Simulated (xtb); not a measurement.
Molecule: GeCl3, charge 0, multiplicity 2. It need not be the lowest isomer of its formula. SMILES: [Cl][Ge]([Cl])[Cl]

Atoms: Ge1, Cl2, Cl3, Cl4. Bonds: Ge1-Cl2, Ge1-Cl3, Ge1-Cl4.

Optimised bond lengths (Å) and angles (degrees) at several levels: GFN-FF with xtb; GFN1-xTB with xtb; GFN2-xTB with xtb.

| coordinate | GFN-FF | GFN1-xTB | GFN2-xTB |
|---|---|---|---|
| Ge1-Cl2 | 2.146 | 2.154 | 2.190 |
| Cl2-Ge1-Cl3 | 90.4 | 105.4 | 105.5 |
